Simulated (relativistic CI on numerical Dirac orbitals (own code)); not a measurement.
Radial Dirac CI calculation of Cn91+: levels, rates and radial parameters.

Command:

```sh
python run_levels.py task.json out
```

Input:

```
atom Cn  Z=112  charge=91  electrons=21
nucleus A=285  rms_radius_fm=6.0716
hamiltonian dirac-coulomb  breit=on  qed=on  c_scale=1
orbitals kli  potential=per-configuration
slater_scale 1
correlation none
mixing on
configurations
  [Ar] 3d3
  [Ne] 3s2 3p5 3d4
  [Ne] 3s2 3p4 3d5
  [Ne] 3s 3p6 3d4
  [Ne] 3p6 3d5
  [Ne] 3s 3p5 3d5
  [Ar] 3d2 4s
  [Ar] 3d2 4p
  [Ne] 3s2 3p4 3d4 4s
  [Ar] 3d2 4d
  [Ne] 3s2 3p5 3d3 4s
  [Ar] 3d2 4f
  [Ne] 3s2 3p4 3d4 4p
  [Ar] 3d 4s2
  [Ne] 3s2 3p5 3d3 4p
  [Ne] 3s2 3p4 3d4 4d
  [Ar] 3d 4s 4p
  [Ne] 3s 3p5 3d4 4s
  [Ne] 3s2 3p5 3d3 4d
  [Ar] 3d 4s 4d
end
```

Hardware: one thread of Neoverse-N1, on a shared host. Rates were computed among at most 60 levels.

**Question.** How large is the problem, and how long does it take?

**Answer.** 11168 determinants at the lowest M give 11168 levels; 135 SCF iterations in all; about 46 s of CPU and 0.58 GiB at the peak.
